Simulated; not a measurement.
`C[Se][Ti]([OH])([F])[F]` + H₂ → `[OH][Ti]([F])([F])[SeH]` + CH₄  (hydrogenolysis of the Se–C bond)

Gas-phase electronic energies from the program, PBE0-D4/def2-TZVP geometries. CCSD(T)/CBS is the MP2 limit (def2-TZVPP, def2-QZVPP) plus CCSD(T) − MP2 in def2-TZVPP, frozen cores. This one scheme is used for every species. DFT in def2-TZVPP. B3LYP here is the variant with VWN-RPA as its local correlation; programs differ in this. For Se, Ti outer-core shells are correlated without core-valence functions, which leaves a few kJ/mol of doubt a bond. Scalar relativity is left out up to krypton. Each species was taken in one conformer, which may not be the lowest.

Question: Is it downhill or uphill in electronic energy at CCSD(T)/CBS, and by how much? (Estimate.)

Answer: The calculation gave: Downhill: ΔE = -17.0 kcal/mol.

Question: What do these levels give: ωB97X-V, r2SCAN, B3LYP, HF/def2-TZVPP, HF/def2-QZVPP, CCSD/CBS(def2)? (An estimate is asked.)

Answer: the program gave: ωB97X-V -18.4, r2SCAN -18.1, B3LYP -20.0, HF/def2-TZVPP -23.7, HF/def2-QZVPP -23.7, CCSD/CBS(def2) -18.4 kcal/mol.

Largest T1 diagnostic among the species: 0.023, so the coupled-cluster value is less sure than usual.

The D4 term adds +2.3 kcal/mol with B3LYP and +1.3 kcal/mol with PBE0; it sums over pairs of atoms, weighted by their polarisabilities, and B3LYP, whose exchange is more repulsive, gets the larger term. In def2-TZVPP, CCSD(T) changes the Hartree–Fock value by +6.2 kcal/mol (the triples alone add +1.5 kcal/mol) and MP2 changes it by +7.7 kcal/mol.

Wall times of runs on species here (2 to 10 atoms): PBE0-D4/def2-TZVP vibrational analysis (2 runs), 0.15 to 1.7 s each on 2 threads; PBE0-D4/def2-TZVP relaxation (4 runs), 0.15 to 65 s each on 2 threads, plus one NVIDIA H100 GPU for 2 of the runs. The processor was AMD EPYC 7R13 (where recorded). Some hosts and some GPUs were shared, and the program was a development build.
